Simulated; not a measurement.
Neutral hassium, configuration [Rn] 5f14 6d5 7s2 7p1 (not the ground configuration). Method: scalar-relativistic Kohn-Sham, PBE, spin-polarised, spherical densities, point nucleus; open shells are filled with parallel spins first (spin-orbit coupling, left out, can overturn this in heavy ions); computed with a radial shooting solver on a logarithmic mesh with Libxc functionals.

Unscreened Slater integrals over Kohn-Sham orbitals (eV). They are taken over the spin-up orbitals.

F0(7p,7p): 5.8400
F2(7p,7p): 3.0792
F0(7p,6d): 7.2576
F2(7p,6d): 2.4371
G1(7p,6d): 1.3637
G3(7p,6d): 1.0081
F0(7p,7s): 6.9340
G1(7p,7s): 3.2288
F0(7p,5f): 7.7408
F2(7p,5f): 0.89948
G2(7p,5f): 0.20091
G4(7p,5f): 0.18022
F0(6d,6d): 12.501
F2(6d,6d): 6.5646
F4(6d,6d): 4.3536
F0(6d,7s): 10.433
G2(6d,7s): 3.8853
F0(6d,5f): 15.821
F2(6d,5f): 4.5370
F4(6d,5f): 2.2361
G1(6d,5f): 1.6910
G3(6d,5f): 1.4505
G5(6d,5f): 1.1492
F0(7s,7s): 9.3500
F0(7s,5f): 11.955
G3(7s,5f): 0.52976
F0(5f,5f): 30.618
F2(5f,5f): 15.497
F4(5f,5f): 10.275
F6(5f,5f): 7.6112

Derived for the open shells (J is the average intra-shell exchange parameter used in DFT+U). 6d: Racah B = F2/49 - 5 F4/441 = 0.08461 eV, C = 35 F4/441 = 0.3455 eV, C/B = 4.08, F4/F2 = 0.663, J = (F2 + F4)/14 = 0.7799 eV. 7p: J = F2/5 = 0.6158 eV.

Time and hardware: the calculation behind this took 0.44 s (wall time) on one thread (processor not recorded).
